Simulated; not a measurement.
Computed order of ionisation of darmstadtium. At each step one electron was removed from each of the four highest sub-shells of the ion before, moves of one valence electron (up to charge 6) and the configuration listed by NIST were tried, and the lowest configuration was kept. All-electron calculation, Dirac Kohn-Sham, BLYP, spin-unpolarised, spherical densities, finite nucleus; Fermi nuclear charge, rms radius of each element as measured or else 0.836 A^(1/3) + 0.57 fm. Program: a radial shooting solver on a logarithmic mesh with Libxc functionals. Sub-shells are occupied by j as written (lower j first in brackets).

[
 {"species": "Ds", "lowest configuration found": "[Rn] 5f14 6d(3/2: 4, 5/2: 4) 7s2", "NIST configuration": "-", "margin to the next tried (eV)": "2.504", "IE (eV)": "10.046", "NIST IE (eV)": "-", "kind": ""},
 {"species": "Ds+", "lowest configuration found": "[Rn] 5f14 6d(3/2: 4, 5/2: 3) 7s2", "NIST configuration": "-", "margin to the next tried (eV)": "2.159", "IE (eV)": "20.105", "NIST IE (eV)": "-", "kind": ""},
 {"species": "Ds2+", "lowest configuration found": "[Rn] 5f14 6d(3/2: 4, 5/2: 2) 7s2", "NIST configuration": "-", "margin to the next tried (eV)": "1.021", "IE (eV)": "30.904", "NIST IE (eV)": "-", "kind": ""},
 {"species": "Ds3+", "lowest configuration found": "[Rn] 5f14 6d(3/2: 4, 5/2: 2) 7s1", "NIST configuration": "-", "margin to the next tried (eV)": "0.189", "IE (eV)": "40.433", "NIST IE (eV)": "-", "kind": ""},
 {"species": "Ds4+", "lowest configuration found": "[Rn] 5f14 6d(3/2: 4, 5/2: 2)", "NIST configuration": "-", "margin to the next tried (eV)": "1.252", "IE (eV)": "52.662", "NIST IE (eV)": "-", "kind": ""},
 {"species": "Ds5+", "lowest configuration found": "[Rn] 5f14 6d(3/2: 4, 5/2: 1)", "NIST configuration": "same", "margin to the next tried (eV)": "2.824", "IE (eV)": "65.753", "NIST IE (eV)": "65", "kind": "theory"},
 {"species": "Ds6+", "lowest configuration found": "[Rn] 5f14 6d(3/2: 4, 5/2: 0)", "NIST configuration": "-", "margin to the next tried (eV)": "3.722", "IE (eV)": "83.420", "NIST IE (eV)": "-", "kind": ""},
 {"species": "Ds7+", "lowest configuration found": "[Rn] 5f14 6d(3/2: 3, 5/2: 0)", "NIST configuration": "-", "margin to the next tried (eV)": "43.487", "IE (eV)": "98.186", "NIST IE (eV)": "-", "kind": ""},
 {"species": "Ds8+", "lowest configuration found": "[Rn] 5f14 6d(3/2: 2, 5/2: 0)", "NIST configuration": "same", "margin to the next tried (eV)": "44.517", "IE (eV)": "113.45", "NIST IE (eV)": "113", "kind": "theory"},
 {"species": "Ds9+", "lowest configuration found": "[Rn] 5f14 6d(3/2: 1, 5/2: 0)", "NIST configuration": "same", "margin to the next tried (eV)": "45.548", "IE (eV)": "129.19", "NIST IE (eV)": "128", "kind": "theory"},
 {"species": "Ds10+", "lowest configuration found": "[Rn] 5f14", "NIST configuration": "same", "margin to the next tried (eV)": "46.572", "IE (eV)": "192.94", "NIST IE (eV)": "216", "kind": "theory"},
 {"species": "Ds11+", "lowest configuration found": "[Hg] 5f14 6p(1/2: 2, 3/2: 3)", "NIST configuration": "[Rn] 5f(5/2: 6, 7/2: 7) lies 18.797 eV higher", "margin to the next tried (eV)": "18.797", "IE (eV)": "211.76", "NIST IE (eV)": "231", "kind": "theory"},
 {"species": "Ds12+", "lowest configuration found": "[Hg] 5f14 6p(1/2: 2, 3/2: 2)", "NIST configuration": "differs (not computed)", "margin to the next tried (eV)": "21.212", "IE (eV)": "230.89", "NIST IE (eV)": "266", "kind": "theory"},
 {"species": "Ds13+", "lowest configuration found": "[Hg] 5f14 6p(1/2: 2, 3/2: 1)", "NIST configuration": "differs (not computed)", "margin to the next tried (eV)": "23.737", "IE (eV)": "250.32", "NIST IE (eV)": "288", "kind": "theory"}
]

Reference values: NIST Atomic Spectra Database (exp. = measured, semi-emp. = semi-empirical, theory = theoretical value adopted there). Spin polarisation and multiplet splitting are left out, so open shells lie too high by an amount that depends on their filling.

Beside tabulated values, note that spin-unpolarised runs miss the spin-polarisation part of the exchange energy of open shells.

Cost: 15 timed runs behind this took 0.43 to 0.6 s of wall time each (median 0.49 s), on one thread (processor not recorded).
